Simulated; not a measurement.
Results of a calculation; reference values are marked as such.
All-electron atom: the boron ion B2+ in [He] 2s1.

Level of theory: Dirac Kohn-Sham, AM05, spin-unpolarised, spherical densities, point nucleus (a radial shooting solver on a logarithmic mesh with Libxc functionals).

Energy parts (hartree):
| part | energy |
|---|---|
| total | -23.18226 |
| kinetic | 23.07984 |
| electron-nucleus | -50.79499 |
| Hartree | 7.53546 |
| exchange-correlation | -3.00258 |

Orbitals (lengths in bohr, moments of r in powers of bohr; <r^-3> diverges for s and p1/2; r(max) is where P^2 peaks):
orbital  occ.  eigenvalue (hartree)    <r^4>  r(max)  <r^-3>  small-component weight
1s1/2       2              -7.69352  0.05742  0.2114       -                2.87e-04
2s1/2       1              -1.14769    17.38   1.382       -                3.99e-05
2p1/2       0              -0.92752    18.89   1.277       -                3.39e-05
2p3/2       0              -0.92728    18.90   1.277   1.530                3.39e-05

The highest occupied level is 2s1/2 at -31.230 eV. The density falls to 0.001 e/bohr^3 at r = 2.88 bohr. Summed over all electrons, <r^2> = 3.481 bohr^2, which gives a Langevin (diamagnetic) susceptibility term of -2.76 x 10^-6 cm^3/mol.

Timing: the calculation behind this took 0.04 s of wall time on one thread (processor not recorded).
